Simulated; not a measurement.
Two structures, one formula

The two ends of one reaction step of CH₈O₂Si, singlet (PBE0-D4/def2-TZVP).

A:

Si1  (-2.031, 0.412, -0.144)
O2  (-1.102, -0.247, 1.065)
H3  (-2.183, 1.879, 0.032)
H4  (-1.313, 0.108, -1.400)
H5  (-3.382, -0.209, -0.153)
H6  (0.763, 0.211, 0.749)
O7  (1.575, 0.563, 0.363)
C8  (2.147, -0.433, -0.446)
H9  (-1.437, -0.195, 1.962)
H10  (2.433, -1.325, 0.127)
H11  (1.480, -0.748, -1.260)
H12  (3.050, -0.016, -0.894)
(Å)

B:

Si1  (-1.020, 0.733, -1.224)
O2  (-0.371, -1.221, 2.466)
H3  (-0.485, 2.037, -1.702)
H4  (-1.091, -0.201, -2.379)
H5  (-2.352, 0.911, -0.605)
H6  (-0.445, -0.741, 1.630)
O7  (-0.048, 0.115, -0.042)
C8  (1.312, -0.201, -0.284)
H9  (-0.513, -0.561, 3.147)
H10  (1.716, -0.656, 0.621)
H11  (1.411, -0.913, -1.110)
H12  (1.887, 0.700, -0.519)
(Å)

Computed with an electronic-structure code (basis: def2-TZVPP); correlated methods freeze the cores. B3LYP uses VWN-RPA correlation.

Question: Which structure is lower at CCSD(T), and by how much? (An estimate is asked for; the value comes from the calculation.)

Answer: Computed: B, by 5.5 kJ/mol (electronic energy, against the other). By their contacts, A is a complex of SiH₄O ([OH][SiH3]) + CH₄O ([CH3][OH]) and B is a complex of CH₆OSi ([CH3][O][SiH3]) + H₂O.

All methods give the same order:

```
      method  E(B) − E(A) (kJ/mol)
       SPW92                  -4.5
      PBE-D4                  -2.9
     BLYP-D4                  -4.6
   r2SCAN-D4                  -3.5
      B97M-V                  -3.3
     PBE0-D4                  -3.1
    B3LYP-D4                  -4.4
  r2SCAN0-D4                  -3.6
    BHLYP-D4                  -4.4
CAM-B3LYP-D4                  -4.1
     wB97X-V                  -3.7
     wB97M-V                  -4.0
      B2PLYP                  -4.1
    PBE-QIDH                  -4.3
  RPA on PBE                  -5.1
          HF                  -1.5
         MP2                  -6.8
        CCSD                  -4.9
     CCSD(T)                  -5.5
```

No T1 diagnostic of these runs exceeds 0.011.

Labels in which every atom is bracketed show which atoms are joined, not bond orders.

For scale, one of the runs: CCSD(T)/def2-TZVPP, 247 basis functions, launched by `dft run in.yaml --threads 4 --pin off --events-out ev --progress --plain --max-ram 9574MiB`. Hardware: 4 CPU threads of an Arm Neoverse V2, shared host. Wall time 89 s; peak host memory 5.2 GiB.
